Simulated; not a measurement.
A set of 12 reactions (ligand exchange), with CCSD(T)/CBS values in kJ/mol:

| reaction | ΔE |
| --- | --- |
| `C[O][Hf]([NH2])([OH])[OH]` + NH₃ → `[NH2][Hf]([NH2])([OH])[OH]` + CH₃OH | 73.9 |
| `[F][Ga]([SH])[Cl]` + CH₃NH₂ → `C[NH][Ga]([SH])[Cl]` + H–F | 29.2 |
| `N[SiH]([SiH3])CCl` + H₂S → `N[SiH]([SiH3])S` + `CCl` | -68.7 |
| `CB(C)O` + `OCS` → `CB(O)SCO` + CH₄ | -81.3 |
| `[CH3][In]([F])[O][SiH3]` + `CNC` → `C[N](C)[In]([CH3])[O][SiH3]` + H–F | 46.8 |
| `CO[SiH](F)[O][GeH3]` + CH₃OH → `C[O][GeH3]` + `CO[SiH](O)F` | 18.8 |
| `BNB` + `O[SiH](S)Cl` → `BO[SiH](S)Cl` + `BN` | -28.0 |
| `CB(F)BCl` + H₂Se → `CB(F)[SeH]` + `BCl` | -96.5 |
| `CB(F)BCl` + `C[SeH]` → `C[Se]B(C)F` + `BCl` | -98.5 |
| `[F][Ga]` + HBr → `[Ga][Br]` + H–F | -34.6 |
| `BC(N)=[Se]` + `C[O][AlH][NH2]` → `B[NH][AlH][O]C` + `NC=[Se]` | -66.3 |
| `[BH2][SnH2][CH2]F` + HCl → `F[CH2][SnH2][Cl]` + BH₃ | -99.0 |

Computed with an electronic-structure code on PBE0-D4/def2-TZVP structures; ΔE is electronic, products minus reactants. CCSD(T)/CBS is the MP2 limit (def2-TZVPP, def2-QZVPP) plus CCSD(T) − MP2 in def2-TZVPP, frozen cores. This one scheme is used for every species. Functionals use def2-TZVPP. Elements past krypton have def2 core potentials. For Br, Ga, Ge, Hf, In, Se, Sn outer-core shells are correlated without core-valence functions, which leaves a few kJ/mol of doubt a bond. Scalar relativity is left out up to krypton. Each species was taken in one conformer, which may not be the lowest. Close contacts that the SMILES don't draw, and that count in the energies: Se···B 2.27 Å in `BC(N)=[Se]`.

Q: Give the mean, mean absolute and largest difference (level minus CCSD(T)/CBS, kJ/mol) for: PBE-D4, PBE0-D4, ωB97X-V, PBE, PBE0, HF/def2-TZVPP, MP2/def2-TZVPP, SCS-MP2/def2-TZVPP, CCSD(T)/def2-TZVPP, HF/def2-QZVPP, MP2/def2-QZVPP, SCS-MP2/def2-QZVPP, HF/CBS(def2), CCSD/CBS(def2). (Best estimate.)

A: The calculation gave: 
```
             level  mean  mean absolute  largest
            PBE-D4   3.3            5.9     11.4
           PBE0-D4   2.1            4.0      8.7
           ωB97X-V   4.7            5.8     17.3
               PBE   5.4            7.8     21.2
              PBE0   4.0            5.9     18.5
     HF/def2-TZVPP   5.1           13.0     39.8
    MP2/def2-TZVPP  -1.9            3.7     -9.5
SCS-MP2/def2-TZVPP   0.6            2.9      8.7
CCSD(T)/def2-TZVPP   1.5            2.1      6.6
     HF/def2-QZVPP   5.7           13.5     41.4
    MP2/def2-QZVPP  -2.6            3.9     -9.4
SCS-MP2/def2-QZVPP   0.1            3.0     -7.0
      HF/CBS(def2)   5.8           13.7     41.6
    CCSD/CBS(def2)   1.3            1.9      5.1
```

The largest T1 diagnostic in the set is 0.018, for `BC(N)=[Se]` (customary mark 0.02).

CCSD(T)/CBS is a level of theory with its own doubt, and the functionals carry their triple-zeta basis error, so these figures describe this set and don't rank the functionals.

Wall-clock times of runs on species here (2 to 19 atoms): PBE-D4/def2-TZVPP single point (43 runs), 0.2 to 25 s each on 2 to 4 threads, plus one NVIDIA H100 GPU for 4 of the runs; wB97X-V/def2-TZVPP single point (43 runs), 0.4 to 22 s each on 2 to 4 threads, plus one NVIDIA H100 GPU for 4 of the runs; MP2/def2-QZVPP single point (27 runs), 3.8 to 65 s each on 2 to 4 threads, plus one NVIDIA H100 GPU for 5 of the runs; PBE0-D4/def2-TZVP vibrational analysis (35 runs), 1.2 s to 6.8 min each on 2 to 4 threads, plus one NVIDIA H100 GPU for 3 of the runs. They ran on various AMD EPYC, Arm Neoverse and Intel Xeon processors (where recorded). Some hosts and some GPUs were shared, so the times are rough. The program was a development build.
